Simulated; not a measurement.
Values are calculated unless marked as measured or tabulated.
Excited configurations of Ac: one electron is placed in a higher orbital outside [Rn] 7s2. The ground configuration is [Rn] 6d1 7s2. Code: a radial shooting solver on a logarithmic mesh with Libxc functionals. Model: non-relativistic Kohn-Sham, BLYP, spin-polarised, spherical densities, point nucleus; open shells are filled with parallel spins first (spin-orbit coupling, left out, can overturn this in heavy ions); relativity is left out, which matters for an element this heavy. Excitation = E - E(ground); binding = E(ion) - E, where the ion is the core of charge +1; n* = 1/sqrt(2 binding) in atomic units, and the quantum defect is n - n*.

| outer orbital | excitation (eV) | binding (eV) | n* | eigenvalue (eV) |
|---|---|---|---|---|
| 5f | -0.728 | 7.358 | 1.360 | -2.451 |
| 7p | 2.778 | 3.853 | 1.879 | -2.066 |
| 7d | 5.066 | 1.565 | 2.949 | -0.641 |

The Delta-SCF ionisation energy is 6.631 eV (NIST Atomic Spectra Database: 5.380 eV, measured). Self-interaction in the functional shifts the binding energies and quantum defects, so they are the method's values and not measured ones. Relativity is left out here, which matters for elements this heavy. Open shells are spherical and high-spin; term and fine-structure splittings are not resolved. A negative excitation energy means that this level of theory puts the configuration below the NIST ground configuration.

Time and hardware: 5 timed runs behind this took 0.26 to 0.29 s of wall time each (median 0.28 s), on one thread (processor not recorded).
